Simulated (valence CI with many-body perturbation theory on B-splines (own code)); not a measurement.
# Cn8+: calculated level list

Computed by valence CI with perturbative core correlation (CI+MBPT): four valence electrons over a frozen Dirac-Fock core [Rn] 5f14, a basis of 7 s, 7 p, 8 d, 6 f, 4 g, 1 h functions for each j, with the one-electron correlation potential Σ1 (screened to all orders), the two-electron term Σ2, the three-electron term Σ3, Breit, model QED; selected single and double excitations, second order for the rest, scaled by the run's own slope (own B-spline code, finite nucleus).

No measured spectrum was set against this ion. As an estimate, terms of the open shell hold to 2 to 4 % of their energy, and close levels can change places; different configurations can be misplaced against each other by 1,000 to 8,000 cm⁻¹. The list stops below the first excitations out of the core. The start configuration was taken from a lighter ion of the sequence.

Levels 46 to 90 of 94, with energies above the lowest level, (6d3/2^4) J=0. "Leading %" is the weight of the configuration and term that name the level; weights of strongly mixed levels are sums over their largest components and can fall short. In the jj column 3d3/2^4 stands for four electrons in 3d with j = 3/2. Lifetimes count E1, E2, E3, M1 and M2 decay at the calculated energies, and are blank where another channel may lead or the interval is too uncertain; long ones can be off by a factor of two.

```csv
No.,Configuration,Term,J,E (cm⁻¹),Leading %,Second component,Leading jj,Lifetime
46,6d3 7s,5P,3,178550,63,23 % 6d3 7s 3D,6d3/2^2 6d5/2 7s (71 %),146 μs
47,6d4,1S,0,187840,55,33 % 6d4 3P,6d5/2^4 (73 %),220 μs
48,6d3 7s,3F,2,191190,36,18 % 6d3 7s 3P,6d3/2^2 6d5/2 7s (84 %),118 μs
49,6d3 7s,5F,4,191250,41,25 % 6d3 7s 3G,6d3/2 6d5/2^2 7s (80 %),139 μs
50,6d3 7s,5F,5,192690,50,40 % 6d3 7s 3H,6d3/2 6d5/2^2 7s (87 %),167 μs
51,6d3 7s,3F,3,198270,44,21 % 6d3 7s 3G,6d3/2 6d5/2^2 7s (88 %),110 μs
52,6d3 7s,3P,1,200100,48,30 % 6d3 7s 5P,6d3/2 6d5/2^2 7s (92 %),130 μs
53,6d3 7s,3D,2,200620,36,28 % 6d3 7s 5P,6d3/2 6d5/2^2 7s (91 %),117 μs
54,6d3 7s,3H,6,203940,99,,6d3/2 6d5/2^2 7s (99 %),157 μs
55,6d3 7s,3F,4,204740,47,33 % 6d3 7s 3H,6d3/2 6d5/2^2 7s (98 %),114 μs
56,6d3 7s,3F,3,205950,44,25 % 6d3 7s 3D,6d3/2 6d5/2^2 7s (81 %),118 μs
57,6d3 7s,3P,1,209710,52,36 % 6d3 7s 3D,6d3/2 6d5/2^2 7s (88 %),102 μs
58,6d3 7s,3D,3,211840,54,39 % 6d3 7s 3F,6d3/2 6d5/2^2 7s (94 %),118 μs
59,6d3 7s,1H,5,212330,63,31 % 6d3 7s 3H,6d3/2 6d5/2^2 7s (94 %),124 μs
60,6d3 7s,3P,0,213510,88,7 % 6d4 3P,6d3/2 6d5/2^2 7s (84 %),88.1 μs
61,6d3 7s,3F,4,214320,76,12 % 6d3 7s 1G,6d3/2 6d5/2^2 7s (95 %),118 μs
62,6d3 7s,3P,2,214360,33,20 % 6d3 7s 3D,6d3/2 6d5/2^2 7s (86 %),97.2 μs
63,6d3 7s,1D,2,219520,30,24 % 6d3 7s 3F,6d3/2 6d5/2^2 7s (86 %),109 μs
64,6d3 7s,1F,3,222770,68,10 % 6d3 7s 3F,6d3/2 6d5/2^2 7s (86 %),108 μs
65,6d3 7p,3F°,2,223320,38,35 % 6d3 7p 5G°,6d3/2^3 7p1/2 (95 %),639 ps
66,6d3 7s,3P,2,231410,37,34 % 6d3 7s 3D,6d3/2 6d5/2^2 7s (71 %),100 μs
67,6d3 7s,3D,1,231860,70,18 % 6d3 7s 1P,6d3/2 6d5/2^2 7s (92 %),106 μs
68,6d3 7p,3D°,1,232090,43,24 % 6d3 7p 5F°,6d3/2^3 7p1/2 (92 %),103 ps
69,6d3 7s,3G,5,233380,54,22 % 6d3 7s 5F,6d5/2^3 7s (89 %),107 μs
70,6d3 7s,3F,4,244060,40,32 % 6d3 7s 1G,6d5/2^3 7s (95 %),79.1 μs
71,6d3 7s,3D,2,251890,38,29 % 6d3 7s 1D,6d5/2^3 7s (70 %),44.7 μs
72,6d3 7s,3D,1,253070,42,30 % 6d3 7s 1P,6d5/2^3 7s (88 %),79.9 μs
73,6d3 7p,3D°,2,256630,27,22 % 6d3 7p 5F°,6d3/2^2 6d5/2 7p1/2 (96 %),210 ps
74,6d3 7p,5G°,3,256760,53,19 % 6d3 7p 3F°,6d3/2^2 6d5/2 7p1/2 (96 %),281 ps
75,6d3 7s,3D,3,258190,60,17 % 6d3 7s 1F,6d5/2^3 7s (88 %),83.4 μs
76,6d2 7s2,3F,2,258730,73,15 % 6d2 7s2 1D,6d3/2^2 7s^2 (88 %),1.08 μs
77,6d3 7p,3D°,1,260970,35,31 % 6d3 7p 5D°,6d3/2^2 6d5/2 7p1/2 (95 %),215 ps
78,6d3 7p,5D°,0,263170,45,38 % 6d3 7p 3P°,6d3/2^2 6d5/2 7p1/2 (97 %),245 ps
79,6d3 7p,3H°,4,264920,33,20 % 6d3 7p 3G°,6d3/2^2 6d5/2 7p1/2 (94 %),266 ps
80,6d3 7s,1D,2,266000,53,15 % 6d3 7s 3P,6d5/2^3 7s (82 %),29.3 μs
81,6d3 7p,3I°,5,266560,29,17 % 6d3 7p 3H°,6d3/2^2 6d5/2 7p1/2 (97 %),302 ps
82,6d3 7p,3D°,2,267590,29,15 % 6d3 7p 5D°,6d3/2^2 6d5/2 7p1/2 (94 %),99.4 ps
83,6d3 7p,3F°,3,272000,20,17 % 6d3 7p 3G°,6d3/2^2 6d5/2 7p1/2 (90 %),90.6 ps
84,6d3 7p,5P°,1,274670,26,13 % 6d3 7p 3D°,6d3/2^2 6d5/2 7p1/2 (95 %),67.8 ps
85,6d3 7p,3F°,4,275440,29,22 % 6d3 7p 1G°,6d3/2^2 6d5/2 7p1/2 (94 %),75.5 ps
86,6d2 7s2,3P,0,279050,73,22 % 6d2 7s2 1S,6d3/2^2 7s^2 (92 %),288 ns
87,6d3 7p,5P°,2,287830,22,22 % 6d3 7p 3P°,6d3/2^2 6d5/2 7p1/2 (82 %),88.7 ps
88,6d3 7p,3D°,3,289810,29,16 % 6d3 7p 5D°,6d3/2^2 6d5/2 7p1/2 (85 %),98.4 ps
89,6d2 7s2,3F,3,293180,96,,6d3/2 6d5/2 7s^2 (96 %),1.12 μs
90,6d3 7p,5G°,4,299010,27,21 % 6d3 7p 3H°,6d3/2 6d5/2^2 7p1/2 (94 %),149 ps
```

Timing: the run behind this took 3.5 min of wall time on one thread of Intel Xeon at 2.3 GHz. The host was shared with other jobs.
